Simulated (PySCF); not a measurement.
C₂H₉OSi₂ (doublet state).
Cartesian coordinates in Å at the GFN2-xTB level; atoms count from 1:
```xyz
14
C2H9OSi2 angstrom
C     -2.5084   -0.3487    0.7674
O     -1.3149    0.1442    0.4421
Si    -0.6886    0.7275   -0.9488
C      1.0724    1.1959   -0.4514
Si     2.0202   -0.1050    0.5605
H     -3.2683   -0.4807    0.0221
H     -2.6405   -0.6585    1.7847
H     -0.7309   -0.3051   -1.9916
H     -1.4776    1.8772   -1.4161
H      1.6226    1.4121   -1.3662
H      1.0549    2.1283    0.1128
H      1.4089   -0.2880    1.8767
H      2.0485   -1.3807   -0.1606
H      3.4010    0.3611    0.7464
```

The hyperfine couplings belong to this conformer and change with its torsions.

The species is `[CH2]O[SiH2]C[SiH3]` [radical].

The calculation used PySCF, UKS B3LYP, pcH-1 on C H O Si, non-relativistic, mean-field spin-orbit, GIAO. Isolated species at its GFN2-xTB geometry (one conformer only). A GFN2-xTB geometry isn't a minimum of the functional, and hyperfine couplings can be far from their values at a DFT geometry. The SCF solution wasn't tested for stability.

**Question.** The isotropic 13C couplings are +85.9, -1.4 MHz. Assign them to C1; C4.

**Answer.** 
| site | a_iso (MHz) | ρ(0) (bohr⁻³) | position | distance from C1 (Å) | spin population | largest \|T\| (MHz) |
| --- | --- | --- | --- | --- | --- | --- |
| C1 | +85.9 | +0.0764 | largest spin population | 0.00 | +0.97 | 158.7 |
| C4 | -1.4 | -0.0013 | 3 bonds from C1 | 4.09 | 0.00 | 0.5 |

**Question.** Match the computed a_iso(29Si) values +2.4, -0.5 MHz with the sites Si3; Si5.

**Answer.** 
```csv
site,a_iso (MHz),ρ(0) (bohr⁻³),position,distance from C1 (Å),spin population,largest |T| (MHz)
Si3,+2.4,-0.0027,2 bonds from C1,2.72,0.00,2.1
Si5,-0.5,+0.0006,4 bonds from C1,4.54,0.00,0.3
```

ρ(0) is the spin density at the nucleus and T the dipolar tensor; a_iso includes a spin–orbit part; entries for several nuclei are means. The Mulliken spin populations are largest on C1 (+0.97) and O2 (+0.10). C1 is the only atom above +0.15. The angles at C1 add up to 359.9°, so it is planar; its axial dipolar tensor and the negative couplings of its protons fit spin in a p orbital normal to that plane.

β density exceeds α density at some nuclei, such as H7 (-0.0147), H6 (-0.0144) and Si3 (-0.0027), spin density in bohr⁻³. In a single determinant that takes different orbitals for the two spins, that is spin polarisation.

Means are taken over nuclei equivalent by connectivity, which assumes that they swap fast. H6 and H7 aren't averaged: C1 is flat or nearly so (angle sum 360°), and its turn about the short C1–O2 bond (1.33 Å) is taken as slow.

The PySCF run behind this (14 atoms in its input) needed 57 s on one thread of Arm Neoverse V1, with a peak memory of 0.86 GiB. The host was shared with other jobs.
